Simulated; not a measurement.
C2H4FNSi can be A, `FC1=C[SiH2]N1`, or B, `C[SiH]1N=C1F`.

Calculated with an electronic-structure code (gas phase, PBE0-D4/def2-TZVP geometries, no zero-point term in ΔE). CCSD(T)/CBS is the MP2 limit (def2-TZVPP, def2-QZVPP) plus CCSD(T) − MP2 in def2-TZVPP, frozen cores. Functionals use def2-TZVPP.

Q: Which isomer does CCSD(T)/CBS put lower? Give the gap. (An estimate is asked.)

A: the program gave: A, by 8.2 kcal/mol.

Q: Give E(B) − E(A) in kcal/mol with ωB97M-V, CCSD(T)/def2-TZVPP, MP2/def2-TZVPP, HF/def2-TZVPP, r2SCAN-D4, CCSD/def2-TZVPP, PBE-D4. (Best estimate.)

A: Computed: ωB97M-V 7.7, CCSD(T)/def2-TZVPP 7.5, MP2/def2-TZVPP 8.0, HF/def2-TZVPP 9.7, r2SCAN-D4 8.0, CCSD/def2-TZVPP 8.1, PBE-D4 7.3. None reverses the order clearly.

Q: Does the order hold for the free energy at 298.15 K (harmonic terms from PBE0-D4)? (Estimate.)

A: The calculation gave: Yes: G(B) − G(A) = +7.2 kcal/mol.

Largest T1 diagnostic: 0.014.

From BLYP to BHLYP (50 % exact exchange), in def2-TZVPP and without D4, E(B) − E(A) moves by +4.8 kcal/mol. In def2-TZVPP, CCSD(T) changes the Hartree–Fock value by −2.1 kcal/mol (the triples alone add −0.6 kcal/mol) and MP2 changes it by −1.7 kcal/mol.

Wall-clock times of runs on species here (9 atoms): PBE-D4/def2-TZVPP single point (2 runs), 3.6 to 3.7 s each; B97M-V/def2-TZVPP single point (2 runs), 13 s each; MP2/def2-QZVPP single point (2 runs), 26 to 32 s each; PBE0-D4/def2-TZVP vibrational analysis (2 runs), 3 to 3.3 min each. They ran on 2 threads of Arm Neoverse V1. The hosts were shared, and the program was a development build.
